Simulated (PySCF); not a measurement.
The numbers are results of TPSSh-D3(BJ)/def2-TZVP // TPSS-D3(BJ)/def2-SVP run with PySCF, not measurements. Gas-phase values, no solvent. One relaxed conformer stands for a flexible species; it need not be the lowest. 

Reference species: [Cd(OH)(N(CH3)2)] (neutral, multiplicity 1).

```json
{
  "mean_distance_from_the_central_atom_to_its_bonded_neighbours": "1.997 Å",
  "coordination_number": "2",
  "HOMO": "-5.11 eV"
}
```

Changed species: [Cd(OH)(SH)] (Y = SH; the reference has Y = N(CH3)2).

**Question.** What does the change do to the mean distance from the central atom to its bonded neighbours, coordination number and HOMO?

**Answer.** the mean distance from the central atom to its bonded neighbours rises by 0.169 Å, to 2.166 Å; the coordination number stays essentially unchanged; the HOMO decreases by 1.57 eV, to -6.68 eV.
